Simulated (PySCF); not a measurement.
**¹⁹F chemical shifts**

Level of theory: PBE0/pcSseg-1 with gauge-including orbitals, GFN2-xTB structure, in PySCF 2.14 (rapidly exchanging positions averaged, non-relativistic, gas phase, single conformer).

Shieldings were converted by a linear fit to measured shifts: ¹⁹F (scatter 6.0 ppm rms, 7.0 ppm with the 5 outliers that the fit left out vs CFCl3, solution or neat liquid, with a term for F on sp3 carbon). Occasional misses reach two or three times the rms, and more in compound classes unlike the fitted ones.

**Question.** Give the ¹⁹F shifts of `CC(C)(C)[C@H](F)CC(=O)F`, `C=C[C@@H](OCF)[C@H](F)Cl`, `CC[C@H](F)C(C)(C)C(=O)F`, `FC(F)[C@@H]1CCCOCC1`, `O=C1C=C(C(F)F)C[SiH2]1`.

**Answer.** 
```json
{"compound": "[CH3:1][C:2]([CH3:3])([CH3:4])[C@H:5]([F:6])[CH2:7][C:8](=[O:9])[F:10]", "environment": "F10: fluorine bonded to C", "δ (ppm)": "46.9"}
{"compound": "[CH3:1][C:2]([CH3:3])([CH3:4])[C@H:5]([F:6])[CH2:7][C:8](=[O:9])[F:10]", "environment": "F6: fluorine on an sp3 carbon", "δ (ppm)": "-185.8"}
{"compound": "[CH2:1]=[CH:2][C@@H:3]([O:4][CH2:5][F:6])[C@H:7]([F:8])[Cl:9]", "environment": "F8: fluorine on an sp3 carbon", "δ (ppm)": "-145.1"}
{"compound": "[CH2:1]=[CH:2][C@@H:3]([O:4][CH2:5][F:6])[C@H:7]([F:8])[Cl:9]", "environment": "F6: fluorine on an sp3 carbon", "δ (ppm)": "-156.3"}
{"compound": "[CH3:1][CH2:2][C@H:3]([F:4])[C:5]([CH3:6])([CH3:7])[C:8](=[O:9])[F:10]", "environment": "F10: fluorine bonded to C", "δ (ppm)": "24.5"}
{"compound": "[CH3:1][CH2:2][C@H:3]([F:4])[C:5]([CH3:6])([CH3:7])[C:8](=[O:9])[F:10]", "environment": "F4: fluorine on an sp3 carbon", "δ (ppm)": "-208.1"}
{"compound": "[F:1][CH:2]([F:3])[C@@H:4]1[CH2:5][CH2:6][CH2:7][O:8][CH2:9][CH2:10]1", "environment": "F3: fluorine of a CF2 group", "δ (ppm)": "-123.0"}
{"compound": "[F:1][CH:2]([F:3])[C@@H:4]1[CH2:5][CH2:6][CH2:7][O:8][CH2:9][CH2:10]1", "environment": "F1: fluorine of a CF2 group", "δ (ppm)": "-123.2"}
{"compound": "O=C1C=C(C(F)F)C[SiH2]1", "environment": "fluorine of a CF2 group (×2)", "δ (ppm)": "-125.3"}
```

**Question.** Order these by ¹⁹F shift, lowest first.
A. CC(C)(C)c1cc(F)cnn1
B. F[C@H]1CCC=NC1
C. FC(F)c1coc([SiH3])c1

**Answer.** B (-188.9 ppm, fluorine on an sp3 carbon), A (-123.1 ppm, aryl fluorine), C (-99.6 ppm, fluorine of a CF2 group).

Run times: 8 timed runs behind this (PBE0/pcSseg-1 NMR shielding; inputs of 15 to 22 atoms) needed 21 s to 2.8 min of wall time each (median 42 s), on one thread of various Arm Neoverse and Intel Xeon processors (where recorded). Some hosts were shared, so the times are rough.
